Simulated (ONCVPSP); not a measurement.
**What one change does to a pseudopotential (Es (Z = 99), ONCV)**

- Element: einsteinium
- Generator: ONCVPSP 4.0.1
- Type: optimised norm-conserving Vanderbilt (ONCV)
- Functional: PBEsol
- Relativity: scalar-relativistic
- Frozen core: [Xe] 4f14 5d10
- Valence charge: 21
- Reference configuration: 5f11 6s2 6p6 7s2
- Partial waves: 6s+7s: rc 2.05 bohr, ncon 4, nbas 7, qcut 4.5 1/bohr, 2 projectors; 6p: rc 1.55 bohr, ncon 4, nbas 7, qcut 5.2 1/bohr, 2 projectors, debl 2 Ha; d scattering state at 0.04 Ha: rc 1.95 bohr, ncon 3, nbas 7, qcut 5.5 1/bohr, 2 projectors, debl 1 Ha; 5f: rc 1.45 bohr, ncon 3, nbas 8, qcut 13 1/bohr, 1 projector
- Local potential: polynomial inside 1.35 bohr (lpopt 5, dvloc0 6 Ha)
- Core correction: Teter function, fcfact 3.75, rcfact 1.45

In the d channel the program set the typed energies aside and used 0.050, 1.050 Ha.

All-electron outer shells of the reference configuration (PBEsol, scalar-relativistic, ld1.x):

```csv
shell,level (eV),outermost node (bohr),outermost maximum (bohr)
6s,-58.25,0.67,1.17
6p,-24.59,0.77,1.43
5f,-4.56,0.38,0.84
7s,-4.04,1.53,3.25
```

Change: p: qcut 5.7.

Cutoffs: the cutoffs (Ha) at which the residual kinetic energy of the hardest occupied pseudo-wave falls to 1 and 0.1 mHa per electron; they do not see the model core or the augmentation charge, which bear on the density cutoff. Errors are all-electron minus pseudo energies relative to the spin-unpolarised reference configuration.

Q: How do hardness, ghosts and transferability respond?

A: The potential gets neither clearly harder nor softer (60 Ha and 68 Ha → 60 Ha and 68 Ha); the f channel sets the loose cutoff, while the largest relative change is in p, which becomes softer; of the 4 tests that both files solve, the error grows in 1 and shrinks in 0 by more than 15 % and 0.3 meV (median size 11.1 → 11.1 meV); neither file shows a bound ghost.

| quantity | base | changed |
| --- | --- | --- |
| cutoff, loose | 60 Ha | 60 Ha |
| cutoff, tight | 68 Ha | 68 Ha |
| loose cutoff by channel | s 9.7 Ha, p 44 Ha, f 60 Ha | s 9.7 Ha, p 26 Ha, f 60 Ha |
| bound ghosts | none | none |
| GHOST(+) flags under 300 eV | s at 91.4 eV, p at 222.6 eV | s at 91.4 eV, p at 220.0 eV |
| error for 5f11 6s2 6p6 7s1, meV [ΔE 6.69 eV] | -5.0 | -5.0 |
| error for 5f11 6s2 6p6 7s0, meV [ΔE 19.07 eV] | -13 | -13 |
| error for 5f10 6s2 6p6 7s0, meV [ΔE 45.45 eV] | -17 | -20 |
| error for 5f11 6s2 6p6 7s0 7p1, meV [ΔE 11.10 eV] | -8.7 | -8.8 |
| s: phases at 2.08 bohr within 0.05 rad from the reference energy up to (Ha; the scan ends near 5) | 2.8 | 2.8 |
| p: phases at 1.58 bohr within 0.05 rad from the reference energy up to (Ha; the scan ends near 5) | to the end of the scan | to the end of the scan |
| d: phases at 1.98 bohr within 0.05 rad from the reference energy up to (Ha; the scan ends near 5) | 4.1 | 4.1 |
| f: phases at 1.47 bohr within 0.05 rad from the reference energy up to (Ha; the scan ends near 5) | 2.4 | 2.4 |
| rms error of d²Exc/dni dnj with the model core, mHa | 1.59 | 1.59 |

Of two timed runs behind this, the shorter needed 5.2 s of wall time and the longer 5.5 s, on one thread (processor not recorded).
